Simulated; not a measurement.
Neutral francium inside a hard spherical wall (all orbitals vanish at R), configuration held at [Rn] 7s1 and not refilled when levels cross. Method: scalar-relativistic Kohn-Sham, LDA (Slater exchange, VWN5 correlation), spin-polarised, spherical densities, point nucleus; open shells are filled with parallel spins first (spin-orbit coupling, left out, can overturn this in heavy ions); computed with a radial shooting solver on a logarithmic mesh with Libxc functionals. Eigenvalues in eV for spin up, with the zero of energy where the potential of the charges vanishes at infinity; a dash marks a level that is unbound or too diffuse for the functional's potential to be trusted. A positive occupied level is held by the wall or, in an anion where self-interaction has pushed it up, behind a barrier. The pressure on the wall is -dE/dV.

R (bohr) = free: E (hartree) -24246.1351; kinetic (hartree) 27931.053; e(5d) -57.671; e(6s) -28.674; e(6p) -12.342; e(7s) -2.499; e(7p, empty) -0.742; e(6d, empty) -0.428; pressure (GPa) 0
R (bohr) = 12: E (hartree) -24246.1337; kinetic (hartree) 27931.064; e(5d) -57.566; e(6s) -28.572; e(6p) -12.244; e(7s) -2.408; e(7p, empty) -0.390; e(6d, empty) -0.234; pressure (GPa) 0.0166
R (bohr) = 10: E (hartree) -24246.1291; kinetic (hartree) 27931.094; e(5d) -57.364; e(6s) -28.375; e(6p) -12.059; e(7s) -2.178; e(7p, empty) 0.203; e(6d, empty) 0.071; pressure (GPa) 0.103
R (bohr) = 4: E (hartree) -24245.0148; kinetic (hartree) 27936.040; e(5d) -48.222; e(6s) -20.723; e(6p) -4.203; e(7s) 21.384; e(7p, empty) 35.299; e(6d, empty) 14.530; pressure (GPa) 214
R (bohr) = 3.5: E (hartree) -24243.9074; kinetic (hartree) 27940.566; e(5d) -42.945; e(6s) -16.216; e(6p) 1.298; e(7s) 37.864; e(7p, empty) 56.202; e(6d, empty) 23.587; pressure (GPa) 615
R (bohr) = 3: E (hartree) -24241.3532; kinetic (hartree) 27950.379; e(5d) -34.264; e(6s) -7.741; e(6p) 12.255; e(7s) 69.192; e(7p, empty) 94.100; e(6d, empty) 40.767; pressure (GPa) 2010
R (bohr) = 2.5: E (hartree) -24234.7802; kinetic (hartree) 27974.400; e(5d) -18.860; e(6s) 10.953; e(6p) 36.837; e(7s) 133.68; e(7p, empty) 169.03; e(6d, empty) 76.710; pressure (GPa) 7900

Time and hardware: 7 timed runs behind this took 0.3 to 0.34 s of wall time each (median 0.31 s), on one thread (processor not recorded).
